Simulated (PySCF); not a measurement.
Isomers of C4H12N2O2Si2, mass 176.044 u with the commonest isotopes. Method used: PBE0/pcSseg-1 in PySCF (dipole) on a GFN2-xTB geometry, gas phase. One conformer each, none proved a minimum here; rigid rotors.

Question: Order these by rotational constant B, largest first.
A. `[CH2:1]=[N:2][CH2:3][SiH2:4][Si@@H:5]([OH:6])[NH:7][C:8]([CH3:9])=[O:10]` with C1–N2–C3–Si4 -108°, N2–C3–Si4–Si5 -52°, C3–Si4–Si5–O6 48°, Si4–Si5–O6–H -31°, Si4–Si5–N7–C8 15°
B. `[CH2:1]=[C:2]([C:3]([NH2:4])=[O:5])[Si@@H:6]([OH:7])[SiH2:8][NH:9][CH3:10]` with C1–C2–C3–N4 32°, C2–C3–N4–H 179° and -1°, C1–C2–Si6–O7 105°, C2–Si6–O7–H 60°, C2–Si6–Si8–N9 -82°
C. `[CH3:1][C:2](=[O:3])[C@@H:4]1[O:5][CH2:6][Si@H:7]([NH2:8])[NH:9][SiH2:10]1` with C1–C2–C4–O5 16°, C6–Si7–N8–H 53° and -170°, C2–C4–O5–C6 157°, C4–O5–C6–Si7 58°, O5–C6–Si7–N8 113°, C6–Si7–N9–Si10 -22°

Answer: B (690.7 MHz), C (609.2 MHz), A (579.4 MHz).

Question: Order these by rotational constant C, largest first.
A. `[CH3:1][C:2](=[O:3])[C@@H:4]1[O:5][CH2:6][Si@H:7]([NH2:8])[NH:9][SiH2:10]1` with C1–C2–C4–O5 16°, C6–Si7–N8–H 53° and -170°, C2–C4–O5–C6 157°, C4–O5–C6–Si7 58°, O5–C6–Si7–N8 113°, C6–Si7–N9–Si10 -22°
B. `[CH2:1]=[N:2][CH2:3][SiH2:4][Si@@H:5]([OH:6])[NH:7][C:8]([CH3:9])=[O:10]` with C1–N2–C3–Si4 -108°, N2–C3–Si4–Si5 -52°, C3–Si4–Si5–O6 48°, Si4–Si5–O6–H -31°, Si4–Si5–N7–C8 15°
C. `[CH2:1]=[C:2]([C:3]([NH2:4])=[O:5])[Si@@H:6]([OH:7])[SiH2:8][NH:9][CH3:10]` with C1–C2–C3–N4 32°, C2–C3–N4–H 179° and -1°, C1–C2–Si6–O7 105°, C2–Si6–O7–H 60°, C2–Si6–Si8–N9 -82°

Answer: C (560.1 MHz), A (525.5 MHz), B (503.7 MHz).

Question: Order these by rotational constant A, smallest first.
A. `[CH3:1][C:2](=[O:3])[C@@H:4]1[O:5][CH2:6][Si@H:7]([NH2:8])[NH:9][SiH2:10]1` with C1–C2–C4–O5 16°, C6–Si7–N8–H 53° and -170°, C2–C4–O5–C6 157°, C4–O5–C6–Si7 58°, O5–C6–Si7–N8 113°, C6–Si7–N9–Si10 -22°
B. `[CH2:1]=[C:2]([C:3]([NH2:4])=[O:5])[Si@@H:6]([OH:7])[SiH2:8][NH:9][CH3:10]` with C1–C2–C3–N4 32°, C2–C3–N4–H 179° and -1°, C1–C2–Si6–O7 105°, C2–Si6–O7–H 60°, C2–Si6–Si8–N9 -82°
C. `[CH2:1]=[N:2][CH2:3][SiH2:4][Si@@H:5]([OH:6])[NH:7][C:8]([CH3:9])=[O:10]` with C1–N2–C3–Si4 -108°, N2–C3–Si4–Si5 -52°, C3–Si4–Si5–O6 48°, Si4–Si5–O6–H -31°, Si4–Si5–N7–C8 15°

Answer: B (1273 MHz), C (1761 MHz), A (2028 MHz).

| SMILES | point group | Ia (u·Å²) | Ib (u·Å²) | Ic (u·Å²) | κ | μa (D) | μb (D) | μc (D) |
| --- | --- | --- | --- | --- | --- | --- | --- | --- |
| C=NC[SiH2][Si@@H](O)NC(C)=O | C1 | 286.99 | 872.19 | 1003.43 | -0.88 | 0.80 | 0.85 | 1.10 |
| CC(=O)[C@@H]1OC[Si@H](N)N[SiH2]1 | C1 | 249.15 | 829.55 | 961.65 | -0.89 | 4.60 | 0.88 | 0.82 |
| C=C(C(N)=O)[Si@@H](O)[SiH2]NC | C1 | 396.97 | 731.70 | 902.33 | -0.63 | 2.91 | 3.31 | 1.97 |

Time and hardware: 3 timed runs behind this (PBE0/pcSseg-1 NMR shielding; inputs of 22 atoms) took 72 s to 2 min of wall time each, on one thread of Arm Neoverse N1 or Arm Neoverse V1. The hosts were shared with other jobs.
